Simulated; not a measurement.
`C[SiH](C)Br` + `OC(Cl)I` → `COC(Cl)I` + `C[SiH2]Br` at 400 K and 1 bar (substitution at a C–Si bond).

Computed with an electronic-structure code on PBE0-D4/def2-TZVP structures; ΔE is electronic, products minus reactants. CCSD(T)/CBS is the MP2 limit (def2-TZVPP, def2-QZVPP) plus CCSD(T) − MP2 in def2-TZVPP, frozen cores. Elements past krypton have def2 core potentials. For Br, I outer-core shells are correlated without core-valence functions, which leaves a few kJ/mol of doubt a bond. Scalar relativity is left out up to krypton. Each species was taken in one conformer, which may not be the lowest.

| species | CCSD(T)/CBS energy (Eh) | H − E (kJ/mol) | S (J/(mol·K)) |
| --- | --- | --- | --- |
| `C[SiH](C)Br` | -2942.79434 | 251.7 | 380.7 |
| `OC(Cl)I` | -871.63413 | 109.9 | 340.9 |
| `COC(Cl)I` | -910.87679 | 189.1 | 380.8 |
| `C[SiH2]Br` | -2903.51417 | 168.6 | 335.0 |

H − E and S are ideal-gas, rigid-rotor, harmonic terms from PBE0-D4/def2-TZVP, for one conformer and one mirror image of each species. 1 Eh = 2625.50 kJ/mol, R = 8.31446 J/(mol·K).

Problem. By hand: ΔE, ΔH, ΔS and ΔG.

Solution. ΔE = (-910.87679) + (-2903.51417) − (-2942.79434) − (-871.63413) = 0.03751 Eh = 98.5 kJ/mol. Δ(H − E) = 189.1 + 168.6 − 251.7 − 109.9 = -3.9, so ΔH = 94.6 kJ/mol. ΔS = 380.8 + 335.0 − 380.7 − 340.9 = -5.8 J/(mol·K). ΔG = 94.6 − 400 × (-5.8)/1000 = 96.9 kJ/mol.

Problem. By hand: the equilibrium constant, and the temperature at which ΔG would vanish if ΔH and ΔS stayed fixed.

Solution. log₁₀ K = −ΔG/(RT ln 10) = -12.7. ΔH and −TΔS have one sign here, so there is no such temperature.

The number of gas molecules stays the same, so ΔS is small and ΔH decides. A doubt of 5 kJ/mol in ΔE shifts log₁₀ K by 0.7 here. Other conformers and mirror images would add mixing entropy, several J/(mol·K) or more a flexible species. These are equilibria of isolated gas molecules and say nothing of rates. Largest T1 diagnostic: 0.010 (customary marks: 0.02 for closed shells, 0.045 for open ones).

ΔS is within the doubt of such terms, so its sign, and with it that verdict, could turn.

Wall times of runs on species here (6 to 11 atoms): PBE0-D4/def2-TZVPP single point (4 runs), 1.2 to 3.7 s each; MP2/def2-QZVPP single point (4 runs), 8 to 23 s each; PBE0-D4/def2-TZVP relaxation (4 runs), 7.5 to 36 s each; CCSD(T)/def2-TZVPP single point (4 runs), 24 s to 4.7 min each; PBE0-D4/def2-TZVP vibrational analysis (4 runs), 42 s to 2.7 min each. They ran on 2 to 4 threads of Arm Neoverse V1 or Intel Xeon at 2.6 GHz (where recorded). Some hosts were shared with other jobs. The program was a development build.
